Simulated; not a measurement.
Isolated molecules relaxed with PBE0-D4/def2-TZVP; ΔE leaves out vibrations. CBS: MP2 limit from def2 TZ/QZ plus the TZ coupled-cluster correction, frozen cores. DFT in def2-TZVPP. B3LYP here is the variant with VWN-RPA as its local correlation; programs differ in this. def2 core potentials past Kr. For Ge, In outer-core shells are correlated without core-valence functions, which leaves a few kJ/mol of doubt a bond. Scalar relativity is left out up to krypton. Each species was taken in one conformer, which may not be the lowest.

`[Cl][In]([Cl])[GeH3]` + ethanol → `OC[CH2][GeH3]` + `[Cl][InH][Cl]`  (formal exchange of groups at a Ge–In bond)

```csv
level,ΔE (kcal/mol),difference from CCSD(T)/CBS
PBE-D4,21.6,1.7
r2SCAN-D4,20.8,0.9
B3LYP-D4,21.7,1.8
ωB97X-V,19.0,-0.9
B2PLYP,21.1,1.2
r2SCAN,20.9,1.0
B3LYP,22.3,2.4
MP2/def2-TZVPP,19.6,-0.3
SCS-MP2/def2-TZVPP,19.3,-0.6
CCSD/def2-TZVPP,19.1,-0.8
HF/def2-QZVPP,20.1,0.2
MP2/def2-QZVPP,20.2,0.3
SCS-MP2/def2-QZVPP,19.7,-0.2
HF/CBS(def2),20.1,0.2
MP2/CBS(def2),20.5,0.6
CCSD/CBS(def2),20.0,0.1
CCSD(T)/CBS,19.9,0
```

Largest T1 diagnostic among the species: 0.013.

CCSD(T)/CBS has its own doubt, a few kJ/mol and more with outer-core shells, so smaller differences from it don't rank the levels.

Wall times of runs on species here (4 to 12 atoms): PBE-D4/def2-TZVPP single point (4 runs), 1.5 to 2.8 s each; CCSD(T)/def2-TZVPP single point (4 runs), 15 s to 4.1 min each. They ran on 2 to 4 threads of Arm Neoverse V1 (where recorded). Some hosts were shared with other jobs. The program was a development build.
